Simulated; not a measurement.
All-electron atom: Rb in [Kr] 4d1 (not the ground configuration).

Method: scalar-relativistic Kohn-Sham, LDA (Slater exchange, Perdew-Wang correlation), spin-polarised, spherical densities, finite nucleus; open shells are filled with parallel spins first (spin-orbit coupling, left out, can overturn this in heavy ions); Fermi nuclear charge, rms radius 4.2036 fm; computed with a radial shooting solver on a logarithmic mesh with Libxc functionals.

Energy parts (eV):
part                       energy
total                  -81022.885
kinetic                 82951.703
electron-nucleus      -195326.658
Hartree                 33992.751
exchange-correlation    -2640.681

Orbitals (lengths in bohr, moments of r in powers of bohr; r(90%) holds 90 % of the orbital's charge):
orbital  occ.  eigenvalue (eV)      <r>  r(90%)       <r^4>
1s up       1        -15010.86  0.04034  0.0722  0.00001240
1s down     1        -15010.87  0.04034  0.0722  0.00001240
2s up       1        -2006.502   0.1781   0.275    0.002412
2s down     1        -2006.498   0.1781   0.275    0.002412
2p up       3        -1780.507   0.1552   0.253    0.001737
2p down     3        -1780.504   0.1552   0.253    0.001737
3s up       1        -298.0456   0.5116   0.760      0.1427
3s down     1        -298.0431   0.5116   0.760      0.1427
3p up       3        -225.5711   0.5195   0.791      0.1668
3p down     3        -225.5685   0.5195   0.791      0.1668
3d up       5        -105.2626   0.5257   0.857      0.2392
3d down     5        -105.2585   0.5257   0.857      0.2391
4s up       1         -33.0009    1.453    2.15       9.235
4s down     1         -32.9502    1.452    2.15       9.178
4p up       3         -17.0727    1.727    2.63       20.71
4p down     3         -16.9898    1.722    2.62       20.34
4d up       1          -0.6899    7.284    12.5        9691
4d down     0          -0.3961    8.549    14.9       19850

The highest occupied level is 4d up at -0.690 eV. The density falls to 0.001 e/bohr^3 at r = 3.94 bohr. The electron density at the nucleus is 5.553e+04 e/bohr^3 (large components only). Summed over all electrons, <r^2> = 99.47 bohr^2, which gives a Langevin (diamagnetic) susceptibility term of -78.8 x 10^-6 cm^3/mol. The spin density at the nucleus is -0.1195 e/bohr^3 (1s 0.0013, 2s -0.0078, 3s 0.0045, 4s -0.1174).

The run behind this took 0.25 s (wall time) on one thread (processor not recorded).
